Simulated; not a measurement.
Results of a calculation; reference values are marked as such.
Ionisation ladder of terbium, from Tb to Tb3+. Each ion is in the ground configuration listed by NIST, and IE = E(next ion) - E(this ion). Level of theory: Dirac Kohn-Sham, PBE, spin-unpolarised, spherical densities, point nucleus; open shells fill j = l - 1/2 first (a radial shooting solver on a logarithmic mesh with Libxc functionals).

species  configuration  E (hartree)  IE, Delta-SCF (eV)  -e(HOMO) (eV)   HOMO  <r> HOMO (bohr)  IE, NIST (eV)       kind  error (eV)
Tb        [Xe] 4f9 6s2  -11718.9325               6.163          2.546  4f7/2            0.925          5.864       exp.      +0.299
Tb+       [Xe] 4f9 6s1  -11718.7060              11.518          8.733  6s1/2             3.77          11.51  semi-emp.      +0.005
Tb2+          [Xe] 4f9  -11718.2828              24.725         16.323  4f7/2            0.905          21.82  semi-emp.      +2.905
Tb3+          [Xe] 4f8  -11717.3741              43.462         33.643  4f7/2            0.835          39.33  semi-emp.      +4.132

Reference values: NIST Atomic Spectra Database (exp. = measured, semi-emp. = semi-empirical, theory = theoretical value adopted there). Errors are taken from the NIST values before rounding. The ionisation energy per charge of the ion left behind rises most, in proportion, at Tb2+ ([Xe] 4f9), from 5.759 to 8.242 eV. Against the entries that are not theoretical the mean signed error is +7.2 % and the largest +13.3 %. Spin polarisation and multiplet splitting are left out, so open shells lie too high by an amount that depends on their filling.

Beside tabulated values, note that spin-unpolarised runs miss the spin-polarisation part of the exchange energy of open shells. No tabulated value is given for the 4+ ions of Nd, Pm and Eu to Yb, where it belongs to another shell than the one emptied here.

Cost: 5 timed runs behind this took 0.21 to 5.5 s of wall time each (median 0.26 s), on one thread (processor not recorded).
